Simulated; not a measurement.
The numbers below are computed, except where a source is named.
All-electron atom: Cm51+ in [Kr] 4d9 (the NIST ground configuration). Level of theory: Dirac Kohn-Sham, BLYP, spin-unpolarised, spherical densities, finite nucleus; open shells fill j = l - 1/2 first; Fermi nuclear charge, rms radius 5.8153 fm (a radial shooting solver on a logarithmic mesh with Libxc functionals).

Unscreened Slater integrals over Kohn-Sham orbitals (hartree). Large and small components are both included.

integral,value
"F0(4d5/2,4d5/2)",2.9849
"F2(4d5/2,4d5/2)",1.5135
"F4(4d5/2,4d5/2)",1.0309
"F0(4d5/2,4d3/2)",3.0240
"F2(4d5/2,4d3/2)",1.5281
"G2(4d5/2,4d3/2)",1.5132
"G4(4d5/2,4d3/2)",1.0313
"F0(4d5/2,4p3/2)",2.9567
"F2(4d5/2,4p3/2)",1.5017
"G1(4d5/2,4p3/2)",1.8420
"G3(4d5/2,4p3/2)",1.1860
"F0(4d5/2,4p1/2)",3.1030
"G3(4d5/2,4p1/2)",1.2410
"F0(4d3/2,4d3/2)",3.0655
"F2(4d3/2,4d3/2)",1.5470
"F0(4d3/2,4p3/2)",2.9939
"F2(4d3/2,4p3/2)",1.5116
"G1(4d3/2,4p3/2)",1.8181
"G3(4d3/2,4p3/2)",1.1759
"F0(4d3/2,4p1/2)",3.1487
"G1(4d3/2,4p1/2)",2.0125
"F0(4p3/2,4p3/2)",2.9392
"F2(4p3/2,4p3/2)",1.5170
"F0(4p3/2,4p1/2)",3.0779
"G2(4p3/2,4p1/2)",1.4810
"F0(4p1/2,4p1/2)",3.2512

Timing: the calculation behind this took 0.13 s (wall time) on one thread (processor not recorded).
